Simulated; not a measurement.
Reaction (redistribution): `F[SiH2][CH2][SnH2][F]` + `BO[SiH2]C` → `C[SiH2]O[SiH2]F` + `B[CH2][SnH2][F]`

Calculated with an electronic-structure code (gas phase, PBE0-D4/def2-TZVP geometries, no zero-point term in ΔE). CBS: MP2 limit from def2 TZ/QZ plus the TZ coupled-cluster correction, frozen cores. DFT in def2-TZVPP. B3LYP here is the variant with VWN-RPA as its local correlation; programs differ in this. def2 core potentials past Kr. For Sn outer-core shells are correlated without core-valence functions, which leaves a few kJ/mol of doubt a bond. Each species was taken in one conformer, which may not be the lowest.

(1) Is it downhill or uphill in electronic energy at CCSD(T)/CBS, and by how much? (Estimate.)

(2) What do these levels give: PBE-D4, B3LYP-D4, ωB97M-V, B2PLYP, PBE0, CCSD(T)/def2-TZVPP, HF/def2-QZVPP, MP2/def2-QZVPP, SCS-MP2/def2-QZVPP, HF/CBS(def2), MP2/CBS(def2), CCSD/CBS(def2)? (An estimate is asked.)

Largest T1 diagnostic among the species: 0.013.

Results:

(1) The calculation gave: Downhill: ΔE = -7.1 kJ/mol.

(2) The calculation gave: PBE-D4 -1.4, B3LYP-D4 -6.0, ωB97M-V -3.5, B2PLYP -6.4, PBE0 -4.0, CCSD(T)/def2-TZVPP -5.7, HF/def2-QZVPP -12.4, MP2/def2-QZVPP -9.0, SCS-MP2/def2-QZVPP -8.6, HF/CBS(def2) -12.6, MP2/CBS(def2) -9.2, CCSD/CBS(def2) -8.2 kJ/mol.

In def2-TZVPP, CCSD(T) changes the Hartree–Fock value by +5.5 kJ/mol (the triples alone add +1.1 kJ/mol) and MP2 changes it by +3.4 kJ/mol.

Wall-clock times of runs on species here (10 to 12 atoms): PBE-D4/def2-TZVPP single point (4 runs), 1.2 to 4.6 s each; PBE0-D4/def2-TZVP vibrational analysis (2 runs), 63 s to 4.7 min each. They ran on 2 to 4 threads of various AMD EPYC, Arm Neoverse and Intel Xeon processors. The hosts were shared with other jobs. The program was a development build.
